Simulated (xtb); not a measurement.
xtb input (GFN1-xTB):

```bash
xtb mol.xyz --gfn 1 --sp --chrg 0 --uhf 1
```
mol.xyz:
```
14

C     -0.15458263     1.56936794     0.12679620
C     -0.46010178     0.11839111     0.25121699
C     -1.77580462    -0.25558895    -0.43448311
O      0.54588482    -0.69368072    -0.34901345
C      1.78028139    -0.67225970     0.33715635
H     -0.55078373     2.28404498     0.83480451
H      0.33383512     1.93500851    -0.76691364
H     -0.53883351    -0.14464435     1.31817736
H     -1.71598341    -0.03155660    -1.50007087
H     -1.96674374    -1.32258087    -0.31011871
H     -2.60520026     0.30674057    -0.00473890
H      2.22075939     0.33078383     0.35743386
H      2.45186170    -1.34634055    -0.19233870
H      1.66525562    -1.02147212     1.37175422
```

Output:

```
-----------------------------------------------------------
     |                   =====================                   |
     |                           x T B                           |
     |                   =====================                   |
     |                         S. Grimme                         |
     |          Mulliken Center for Theoretical Chemistry        |
     |                    University of Bonn                     |
      -----------------------------------------------------------

   xtb is free software: you can redistribute it and/or modify it under
   the terms of the GNU Lesser General Public License as published by
   the Free Software Foundation, either version 3 of the License, or
   (at your option) any later version.

   xtb is distributed in the hope that it will be useful,
   but WITHOUT ANY WARRANTY; without even the implied warranty of
   MERCHANTABILITY or FITNESS FOR A PARTICULAR PURPOSE.  See the
   GNU Lesser General Public License for more details.

   Cite this work as:
   * C. Bannwarth, E. Caldeweyher, S. Ehlert, A. Hansen, P. Pracht,
     J. Seibert, S. Spicher, S. Grimme, WIREs Comput. Mol. Sci., 2020, 11,
     e01493. DOI: 10.1002/wcms.1493

   for GFN2-xTB:
   * C. Bannwarth, S. Ehlert and S. Grimme., J. Chem. Theory Comput., 2019,
     15, 1652-1671. DOI: 10.1021/acs.jctc.8b01176
   for GFN1-xTB:
   * S. Grimme, C. Bannwarth, P. Shushkov, J. Chem. Theory Comput., 2017,
     13, 1989-2009. DOI: 10.1021/acs.jctc.7b00118
   for GFN0-xTB:
   * P. Pracht, E. Caldeweyher, S. Ehlert, S. Grimme, ChemRxiv, 2019, preprint.
     DOI: 10.26434/chemrxiv.8326202.v1
   for GFN-FF:
   * S. Spicher and S. Grimme, Angew. Chem. Int. Ed., 2020, 59, 15665-15673.
     DOI: 10.1002/anie.202004239

   for ALPB and GBSA implicit solvation:
   * S. Ehlert, M. Stahn, S. Spicher, S. Grimme, J. Chem. Theory Comput.,
     2021, 17, 4250-4261. DOI: 10.1021/acs.jctc.1c00471

   for ddCOSMO and CPCM-X implicit solvation:
   * M. Stahn, S. Ehlert, S. Grimme, J. Phys. Chem. A,
     2023, XX, XXXX-XXXX. DOI: 10.1021/acs.jpca.3c04382

   for DFT-D4:
   * E. Caldeweyher, C. Bannwarth and S. Grimme, J. Chem. Phys., 2017,
     147, 034112. DOI: 10.1063/1.4993215
   * E. Caldeweyher, S. Ehlert, A. Hansen, H. Neugebauer, S. Spicher,
     C. Bannwarth and S. Grimme, J. Chem. Phys., 2019, 150, 154122.
     DOI: 10.1063/1.5090222
   * E. Caldeweyher, J.-M. Mewes, S. Ehlert and S. Grimme, Phys. Chem. Chem. Phys.
     2020, 22, 8499-8512. DOI: 10.1039/D0CP00502A

   for sTDA-xTB:
   * S. Grimme and C. Bannwarth, J. Chem. Phys., 2016, 145, 054103.
     DOI: 10.1063/1.4959605

   in the mass-spec context:
   * V. Asgeirsson, C. Bauer and S. Grimme, Chem. Sci., 2017, 8, 4879.
[...]
         :: total energy             -17.928262583022 Eh    ::
         :: gradient norm              0.014611613215 Eh/a0 ::
         :: HOMO-LUMO gap              5.995633011393 eV    ::
         ::.................................................::
         :: SCC energy               -18.116157724684 Eh    ::
         :: -> electrostatic           0.041023639945 Eh    ::
         :: repulsion energy           0.192110972038 Eh    ::
         :: dispersion energy         -0.004215830377 Eh    ::
         :: halogen bond corr.         0.000000000000 Eh    ::
         :: add. restraining           0.000000000000 Eh    ::
         :: total charge               0.000000000000 e     ::
         :::::::::::::::::::::::::::::::::::::::::::::::::::::

           -------------------------------------------------
          |                Property Printout                |
           -------------------------------------------------

    * Orbital Energies and Occupations

         #    Occupation            Energy/Eh            Energy/eV
      -------------------------------------------------------------
         1        2.0000           -0.7789419             -21.1961
       ...           ...                  ...                  ...
         4        2.0000           -0.6317176             -17.1899
         5        2.0000           -0.6138636             -16.7041
         6        2.0000           -0.5921244             -16.1125
         7        2.0000           -0.5715932             -15.5538
         8        2.0000           -0.5640199             -15.3478
         9        2.0000           -0.5364889             -14.5986
        10        2.0000           -0.5181470             -14.0995
        11        2.0000           -0.5138518             -13.9826
        12        2.0000           -0.5004634             -13.6183
        13        2.0000           -0.4907708             -13.3546
        14        2.0000           -0.4779845             -13.0066
        15        2.0000           -0.4396890             -11.9645
        16        1.0000           -0.3548617              -9.6563 (HOMO)
        17                         -0.1345263              -3.6606 (LUMO)
        18                         -0.1165850              -3.1724
        19                         -0.1082276              -2.9450
Note: The following floating-point exceptions are signalling: IEEE_DENORMAL
normal termination of xtb
        20                         -0.1032463              -2.8095
        21                         -0.0703713              -1.9149
        22                         -0.0638079              -1.7363
        23                         -0.0597330              -1.6254
        24                         -0.0490368              -1.3344
        25                         -0.0464644              -1.2644
        26                          0.0585950               1.5945
        27                          0.0901271               2.4525
       ...                                ...                  ...
        38                          0.4450852              12.1114
      -------------------------------------------------------------
                  HL-Gap            0.2203355 Eh            5.9956 eV
             Fermi-level           -0.3209847 Eh           -8.7344 eV

  Mulliken/CM5 charges         n(s)   n(p)   n(d)
     1C    -0.12480 -0.22699   1.083  3.042  0.000
     2C     0.23994  0.19718   1.009  2.751  0.000
     3C    -0.08199 -0.22727   1.015  3.067  0.000
     4O    -0.46936 -0.56969   1.690  4.779  0.000
     5C     0.17411  0.05275   0.968  2.858  0.000
     6H     0.03346  0.08584   0.967  0.000  0.000
     7H     0.04678  0.10142   0.953  0.000  0.000
     8H     0.01525  0.08098   0.985  0.000  0.000
     9H     0.04264  0.09726   0.957  0.000  0.000
    10H     0.04393  0.09813   0.956  0.000  0.000
    11H     0.02556  0.07787   0.974  0.000  0.000
    12H     0.01113  0.07039   0.989  0.000  0.000
    13H     0.03249  0.09277   0.968  0.000  0.000
    14H     0.01085  0.06936   0.989  0.000  0.000

Wiberg/Mayer (AO) data.
largest (>0.10) Wiberg bond orders for each atom

 ---------------------------------------------------------------------------
     #   Z sym  total        # sym  WBO       # sym  WBO       # sym  WBO
 ---------------------------------------------------------------------------
     1   6 C    3.190 --     2 C    1.070     6 H    0.988     7 H    0.986
     2   6 C    3.923 --     1 C    1.070     8 H    0.953     3 C    0.953
                             4 O    0.929
     3   6 C    3.991 --    11 H    0.988     9 H    0.986    10 H    0.982
                             2 C    0.953
     4   8 O    2.007 --     5 C    0.954     2 C    0.929
     5   6 C    3.922 --    13 H    0.983    12 H    0.980    14 H    0.980
                             4 O    0.954
     6   1 H    1.004 --     1 C    0.988
     7   1 H    1.002 --     1 C    0.986
     8   1 H    1.013 --     2 C    0.953
     9   1 H    1.008 --     3 C    0.986
    10   1 H    1.007 --     3 C    0.982
    11   1 H    1.009 --     3 C    0.988
    12   1 H    1.019 --     5 C    0.980
    13   1 H    1.017 --     5 C    0.983
    14   1 H    1.011 --     5 C    0.980
 ---------------------------------------------------------------------------

Topologies differ in total number of bonds
Writing topology from bond orders to xtbtopo.mol

 dipole moment from electron density (au)
     X       Y       Z
  -0.0033   0.3173   0.6257  total (Debye):    1.783

           -------------------------------------------------
          | TOTAL ENERGY              -17.928262583022 Eh   |
          | GRADIENT NORM               0.014611613215 Eh/α |
          | HOMO-LUMO GAP               5.995633011393 eV   |
           -------------------------------------------------

------------------------------------------------------------------------
------------------------------------------------------------------------
 total:
 SCF:
```
